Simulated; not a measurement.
Results of a calculation; reference values are marked as such.
Np VII, 87 electrons, occupied as [Xe] 4f14 5d10 5f2 6s1 6p6 (not the ground configuration). Code: a radial shooting solver on a logarithmic mesh with Libxc functionals. Model: scalar-relativistic Kohn-Sham, PBEsol, spin-polarised, spherical densities, finite nucleus; open shells are filled with parallel spins first (spin-orbit coupling, left out, can overturn this in heavy ions); Fermi nuclear charge, rms radius 5.7436 fm.

X-ray form factor f0, the Fourier transform of the density (f0(0) = 87):

sin(theta)/lambda (1/angstrom)  f0 (electrons)
0.05                                    86.271
0.1                                     84.198
0.15                                    81.081
0.2                                     77.319
0.25                                    73.299
0.3                                     69.320
0.4                                     62.102
0.5                                     56.039
0.6                                     50.865
0.8                                     42.365
1                                       35.851
1.25                                    29.644
1.5                                     24.726
2                                       17.905

The calculation behind this took 0.39 s of wall time on one thread (processor not recorded).
